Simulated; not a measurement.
Reactions of `C[SiH2]BO[SiH3]`.

Computed with an electronic-structure code on PBE0-D4/def2-TZVP structures; ΔE is electronic, products minus reactants. CCSD(T)/CBS adds triple-zeta CCSD(T) − MP2 to the extrapolated MP2 energy (def2 sets, frozen cores). This one scheme is used for every species. Functionals use def2-TZVPP. For Ga, Sc outer-core shells are correlated without core-valence functions, which leaves a few kJ/mol of doubt a bond. Scalar relativity is left out up to krypton. One conformer a species, not always the lowest.

```csv
reaction,PBE-D4 (kcal/mol),CCSD(T)/CBS(def2) (kcal/mol)
`C[SiH2]BO[SiH3]` + `[NH2][Al]([OH])[F]` → `[NH2][Al]([F])[O][SiH3]` + `C[SiH2]BO`,-7.8,-7.9
`C[SiH2]BO[SiH3]` + `BS` → `BS[SiH2]C` + `BO[SiH3]`,-16.9,-19.7
`C[SiH2]BO[SiH3]` + `F[SiH2][NH][AlH2]` → `C[SiH2]B[NH][AlH2]` + `F[SiH2]O[SiH3]`,-8.1,-8.9
`C[SiH2]BO[SiH3]` + `OCF` → `FCOBO[SiH3]` + `C[SiH3]`,-36.0,-39.3
`C[SiH2]BO[SiH3]` + `[NH2][Sc]([OH])[OH]` → `[NH2][Sc]([OH])[O][SiH3]` + `C[SiH2]BO`,-8.1,-8.3
`C[SiH2]BO[SiH3]` + `O=C[S][GaH2]` → `C[SiH2][S][GaH2]` + `O=CBO[SiH3]`,-18.0,-24.4
`C[SiH2]BO[SiH3]` + `[CH3][Al]([NH2])[OH]` → `NBO[SiH3]` + `C[SiH2][Al]([CH3])[OH]`,-17.2,-13.7
`C[SiH2]BO[SiH3]` + CH₃SH → `CSBO[SiH3]` + `C[SiH3]`,-26.1,-26.4
`C[SiH2]BO[SiH3]` + `FB1N[SiH2]1` → `FBO[SiH3]` + `C[SiH2]B1N[SiH2]1`,-14.8,-16.3
`C[SiH2]BO[SiH3]` + `FBS` → `C[SiH2]B(F)S` + `BO[SiH3]`,-1.6,-1.7
```

Largest T1 diagnostic: 0.016, for `O=C[S][GaH2]`.

Wall times of runs on species here (5 to 14 atoms): PBE-D4/def2-TZVPP single point (28 runs), 0.4 to 4 s each on 2 to 4 threads, plus one NVIDIA H100 GPU for one of the runs; PBE0-D4/def2-TZVP vibrational analysis (25 runs), 7.5 s to 4.7 min each on 2 to 4 threads, plus one NVIDIA H100 GPU for 2 of the runs. They ran on various AMD EPYC, Arm Neoverse and Intel Xeon processors (where recorded). Some hosts and some GPUs were shared, and the program was a development build.
